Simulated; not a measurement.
A geometry optimisation was started from the structure below. C4H5Si (intended: SMILES [C]1=C[SiH2]C=C1), all coordinates scaled by 1.25.

```xyz
10

C     -1.1746     1.4575    -0.4540
C      0.4212     1.7707    -0.3111
Si     1.4739    -0.3365     0.2632
C     -0.6593    -1.3516     0.1925
C     -1.8205    -0.2023    -0.1979
H      1.0400     2.9495    -0.4724
H      2.2263    -0.2824     1.9270
H      2.6154    -0.9053    -1.0448
H     -0.9807    -2.6428     0.4170
H     -3.1416    -0.4569    -0.3196
```
Charge 0, spin multiplicity 2.

Level of theory: PBE/def2-TZVP, unrestricted.

After 12 energy evaluations the energy has fallen by 10.09 eV and the intended bonds are there. Against the start: Newly counted as bonds: C2–Si3 (2.42 → 1.89 Å), C2–H6 (1.34 → 1.09 Å), Si3–C4 (2.36 → 1.88 Å), Si3–H7 (1.83 → 1.50 Å), Si3–H8 (1.83 → 1.50 Å), C4–H9 (1.35 → 1.09 Å), C5–H10 (1.35 → 1.09 Å). The end point (Cs): minimum.

Final geometry:
```xyz
10

C     -0.9113     1.1589    -0.3598
C      0.3787     1.4574    -0.2518
Si     1.1203    -0.2255     0.1941
C     -0.5322    -1.1184     0.1616
C     -1.4607    -0.1810    -0.1547
H      0.8501     2.4289    -0.3910
H      1.7806    -0.2478     1.5387
H      2.0913    -0.7369    -0.8257
H     -0.7843    -2.1637     0.3447
H     -2.5323    -0.3719    -0.2562
```

At the end point <S²> = 0.76. Bonds are judged by distance (1.2 times the sum of covalent radii, 1.32 for bridging hydrogen, 1.5 where pieces are held stiffly; atoms across a flat four-ring of two O, N, S or halogen bridges, and doubly bridged s-block atoms, are not joined).
